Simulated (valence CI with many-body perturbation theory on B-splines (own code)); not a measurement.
# Ladder of approximations for Bk LXXIV

Calculated by relativistic CI+MBPT: six valence electrons over a frozen Dirac-Fock core [Ar], radial functions for each j: 7 s, 7 p, 8 d, 6 f, 4 g, 1 h, with the one-electron correlation potential Σ1, the two-electron term Σ2, the three-electron term Σ3, Breit, model QED; selected CI, second order for the rest (own B-spline code, finite nucleus).

No measured spectrum was set against this ion. As an estimate, large intervals hold to a few tenths of a per cent, small ones and those within an open d or f shell to about a per cent. Among the levels kept, up to 1200 cm⁻¹ of a level comes from second order outside the variational space, and about a tenth of that is noise between levels of different J, which matters for small intervals. The list stops below the first excitations out of the core. Only levels of the ground parity were solved; by the run's estimate the other parity begins above the list, which can be wrong where configurations are misplaced.

Each rung adds one term. CI alone is the Dirac-Coulomb CI over the frozen core; QED comes last and gives the full result, which names the levels. Energies are above (3d3/2^4 3d5/2^2) J=4 on the same rung, in cm⁻¹.

Levels are named by their leading jj configuration (3d3/2^4 stands for four electrons in 3d with j = 3/2), which in mixed levels can hold well under half, so a name can repeat and another be missing. Letters in brackets count levels of one name in rising energy.

| Level | CI alone |
| --- | --- |
| (3d3/2^4 3d5/2^2) J=2 | 90275 |
| (3d3/2^4 3d5/2^2) J=0 | 315529 |
| (3d3/2^3 3d5/2^3) J=4 [a] | 1978580 |
| (3d3/2^3 3d5/2^3) J=3 [a] | 1972580 |
| (3d3/2^3 3d5/2^3) J=1 [a] | 2025300 |
| (3d3/2^3 3d5/2^3) J=6 | 2089190 |
| (3d3/2^3 3d5/2^3) J=5 | 2081240 |
| (3d3/2^3 3d5/2^3) J=2 [a] | 2155700 |
| (3d3/2^3 3d5/2^3) J=3 [b] | 2177990 |
| (3d3/2^3 3d5/2^3) J=0 | 2266790 |
| (3d3/2^3 3d5/2^3) J=4 [b] | 2346180 |
| (3d3/2^3 3d5/2^3) J=1 [b] | 2339960 |
| (3d3/2^3 3d5/2^3) J=3 [c] | 2357470 |
| (3d3/2^3 3d5/2^3) J=2 [b] | 2360470 |

(1) What do these energies become with core correlation, Breit and QED?

(2) How does the ionisation energy move along the ladder, and which term matters most?

Results:

(1) (3d3/2^4 3d5/2^2) J=2 100628 (+10352); (3d3/2^4 3d5/2^2) J=0 340213 (+24683); (3d3/2^3 3d5/2^3) J=4 [a] 1962120 (-16459); (3d3/2^3 3d5/2^3) J=3 [a] 1965650 (-6930); (3d3/2^3 3d5/2^3) J=1 [a] 2027400 (+2093); (3d3/2^3 3d5/2^3) J=6 2033670 (-55517); (3d3/2^3 3d5/2^3) J=5 2042230 (-39002); (3d3/2^3 3d5/2^3) J=2 [a] 2139290 (-16407); (3d3/2^3 3d5/2^3) J=3 [b] 2154430 (-23556); (3d3/2^3 3d5/2^3) J=0 2249530 (-17269); (3d3/2^3 3d5/2^3) J=4 [b] 2318430 (-27750); (3d3/2^3 3d5/2^3) J=1 [b] 2341690 (+1734); (3d3/2^3 3d5/2^3) J=3 [c] 2342190 (-15282); (3d3/2^3 3d5/2^3) J=2 [b] 2347940 (-12536).

(2) CI alone 9229.7, + Σ1 9231.8, + Σ2 9245.5, + Σ3 9245.8, + Breit 9239.9, + QED 9239.8 eV. The largest step is Σ2, 13.7 eV. NIST lists 9240 ± 90 eV (theoretical).

The run behind this needed 4.4 min (wall time) on one thread of Arm Neoverse N1. The host was shared, so the time is rough.
